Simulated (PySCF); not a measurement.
Input for PySCF:
```python
from pyscf import gto, scf, mp

mol = gto.M(
    atom='''
C     1.89220437   -0.00750394   -0.14222881
C     0.41896340   -0.09370374   -0.07917622
C    -0.57202078   -0.91914544   -0.43436278
C    -1.53191376    0.07635709    0.15155847
O    -0.38553319    0.88752287    0.48798788
H     2.19108896    0.88056737   -0.69765491
H     2.30515830    0.07226135    0.86256338
H     2.29036772   -0.89285445   -0.63001465
H    -0.67679462   -1.86528358   -0.91687070
H    -2.19251385    0.59580521   -0.54215068
H    -2.07644031   -0.22670273    1.04548061
''',
    basis='def2-svp',
    verbose=4,
    max_memory=1800,
)

mf = scf.RHF(mol)
mf.kernel()

pt = mp.MP2(mf, frozen=5)
pt.kernel()
print('E(MP2) = %.10f' % pt.e_tot)
```

Problem. Predict the SCF-reference Mulliken (on the basis functions themselves) charges in atom order from MP2/def2-SVP run with PySCF.

Solution. C1 0.07, C2 0.19, C3 -0.32, C4 0.32, O5 -0.54, H6 0.06, H7 0.06, H8 0.05, H9 0.03, H10 0.05, H11 0.05

Problem. Predict the number of basis functions from MP2/def2-SVP.

Solution. 100

Problem. Predict the SCF-reference dipole moment from MP2/def2-SVP.

Solution. 1.49 D

Problem. What is the computed MP2 correlation energy (MP2/def2-SVP)?

Solution. -0.7216 Eh

Problem. What is the computed nuclear repulsion energy (MP2/def2-SVP)?

Solution. 170.8555 Eh
